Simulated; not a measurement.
Results at the PBE0-D4/def2-TZVP geometry: HOMO energy (PBE0/def2-TZVPP) -5.78 eV; HOMO–LUMO gap (ωB97M-V/def2-TZVPP) 7.74 eV; HOMO energy (ωB97M-V/def2-TZVPP) -7.69 eV.

**Question.** Which molecule gave them?
A. `OC[SiH]1[SiH2][SiH2]1`
B. `NB[SiH2]N`
C. `[CH3][Al]1[CH2][SnH2]1`
D. `N[CH2][GeH2][OH]`

**Answer.** C. The others give `N[CH2][GeH2][OH]`: -6.96, 11.29, -9.34; `OC[SiH]1[SiH2][SiH2]1`: -6.73, 9.47, -8.66; `NB[SiH2]N`: -6.63, 10.11, -8.86.

Wall-clock times of runs on species here: PBE0-D4/def2-TZVP vibrational analysis (4 runs), 80 s to 2.6 min each. They ran on 2 to 4 threads of various Arm Neoverse and Intel Xeon processors (where recorded). Some shared hosts; development build.
